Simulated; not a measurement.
C$_{2}$H$_{7}$BSi (`B1C[SiH2]C1`). Charge 0, multiplicity 1. All single points use the PBE0-D4/def2-TZVP geometry.

```xyz
11

B     0.652   -0.220   -0.910
C    -0.373    0.947   -0.825
Si   -0.236    0.370    0.994
C     0.235   -1.280    0.149
H     1.782   -0.074   -1.282
H    -1.414    0.684   -1.042
H    -0.137    1.941   -1.189
H     0.820    1.016    1.811
H    -1.515    0.349    1.745
H     0.942   -2.007    0.537
H    -0.755   -1.727    0.012
```

(1) What is the dipole moment at PBE/def2-TZVPP? (An estimate is asked.)

(2) And with r2SCAN, B3LYP, ωB97M-V? (An estimate is asked.)

(3) Give the Mulliken charges with PBE, r2SCAN, ωB97M-V in def2-TZVPP. (An estimate is asked.)

Answers

(1) The calculation gave: 0.93 D, with components (-0.86, -0.09, 0.34) D in this frame, pointing from negative to positive charge.

(2) The program gave: r2SCAN 0.91 D, B3LYP 0.87 D, ωB97M-V 0.88 D.

(3) The program gave:
| atom | PBE | r2SCAN | ωB97M-V |
| --- | --- | --- | --- |
| B1 | 0.07 | 0.14 | 0.02 |
| C2 | -0.28 | -0.31 | -0.39 |
| Si3 | 0.18 | 0.27 | 0.21 |
| C4 | -0.28 | -0.31 | -0.39 |
| H5 | -0.01 | -0.02 | 0.07 |
| H6 | 0.12 | 0.11 | 0.14 |
| H7 | 0.09 | 0.08 | 0.11 |
| H8 | -0.06 | -0.07 | -0.02 |
| H9 | -0.04 | -0.06 | -0.01 |
| H10 | 0.09 | 0.08 | 0.11 |
| H11 | 0.12 | 0.11 | 0.14 |

B3LYP here is the variant with VWN-RPA as its local correlation; programs differ in this.

Wall times of runs on this molecule (11 atoms): PBE0-D4/def2-TZVPP single point, 6 s; B97M-V/def2-TZVPP single point, 18 s; wB97M-V/def2-TZVPP single point, 24 s; PBE0-D4/def2-TZVP relaxation, 42 s; PBE0-D4/def2-TZVP vibrational analysis, 3.4 min. They ran on 2 threads of Arm Neoverse V1. The hosts were shared, so the times are rough. The program was a development build.
